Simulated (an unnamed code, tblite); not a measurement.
Cost and result up the ladder for `CCCCCCCCCCCCCCSC(C)=O` (50 atoms). The state is a singlet with charge 0. Geometry: PBE-D4/def2-SVP.

```xyz
50

C     6.948   -5.619    0.249
C     6.010   -4.416    0.142
C     5.574   -3.865    1.505
C     4.686   -2.615    1.447
C     3.313   -2.826    0.800
C     2.419   -1.583    0.838
C     1.047   -1.783    0.188
C     0.146   -0.546    0.245
C    -1.222   -0.751   -0.413
C    -2.183    0.440   -0.301
C    -1.726    1.701   -1.046
C    -2.686    2.893   -0.942
C    -4.046    2.679   -1.618
C    -4.938    3.918   -1.644
S    -5.425    4.426    0.051
C    -6.463    5.837   -0.378
C    -7.069    6.515    0.836
O    -6.650    6.189   -1.528
H     6.465   -6.458    0.794
H     7.875   -5.361    0.803
H     7.249   -5.999   -0.748
H     5.115   -4.699   -0.453
H     6.508   -3.603   -0.434
H     6.484   -3.634    2.103
H     5.043   -4.666    2.069
H     5.226   -1.806    0.903
H     4.537   -2.230    2.480
H     3.435   -3.150   -0.257
H     2.793   -3.668    1.313
H     2.281   -1.262    1.896
H     2.944   -0.738    0.338
H     0.528   -2.638    0.678
H     1.184   -2.089   -0.874
H     0.676    0.308   -0.233
H    -0.001   -0.247    1.309
H    -1.704   -1.646    0.040
H    -1.077   -1.005   -1.489
H    -3.180    0.127   -0.681
H    -2.337    0.690    0.774
H    -1.565    1.450   -2.120
H    -0.732    2.016   -0.661
H    -2.843    3.150    0.129
H    -2.205    3.788   -1.396
H    -3.884    2.366   -2.674
H    -4.594    1.842   -1.134
H    -5.873    3.744   -2.214
H    -4.427    4.783   -2.116
H    -7.731    5.811    1.379
H    -7.652    7.394    0.504
H    -6.275    6.835    1.541
```

The unnamed code on 2 threads of AMD EPYC 7R13 on a shared host and a share (18 GiB) of an NVIDIA H100 80GB HBM3. Times are rough, summed over both states, and most runs start from the orbitals of an earlier one. ωB97X-V/def2-TZVP serves as the yardstick here, not as an exact answer. The other state is a doublet.

The xTB rows come from tblite. Single mean-field runs in def2-TZVP are fitted with def2-universal-jkfit. HOMO above LUMO, or a gap near zero within one spin, warns that the state may not be the lowest or that an electron is smeared out.

Raw xTB energies of ions are shifted by several eV.

```json
{"level": "ωB97X-V/def2-TZVP", "functions": "756", "vertical IE (eV)": "9.19", "difference from ωB97X-V/def2-TZVP (eV)": "0.00", "remarks": "–"}
{"level": "PBE-D4/def2-TZVP", "functions": "756", "vertical IE (eV)": "8.20", "difference from ωB97X-V/def2-TZVP (eV)": "-0.99", "remarks": "gap within one spin near zero (+1 doublet)"}
{"level": "GFN1-xTB", "functions": "141", "vertical IE (eV)": "13.72", "difference from ωB97X-V/def2-TZVP (eV)": "4.54", "remarks": "–"}
{"level": "GFN2-xTB", "functions": "109", "vertical IE (eV)": "12.44", "difference from ωB97X-V/def2-TZVP (eV)": "3.25", "remarks": "–"}
{"level": "PBE0-D4/def2-TZVP (with forces)", "functions": "756", "vertical IE (eV)": "8.89", "difference from ωB97X-V/def2-TZVP (eV)": "-0.30", "remarks": "–"}
```

**Question.** Estimate how long each takes.

**Answer.** PBE-D4/def2-TZVP 30 s; PBE0-D4/def2-TZVP (with forces) 33 s; ωB97X-V/def2-TZVP 43 s. On shared hardware such times vary by a factor of up to 3.
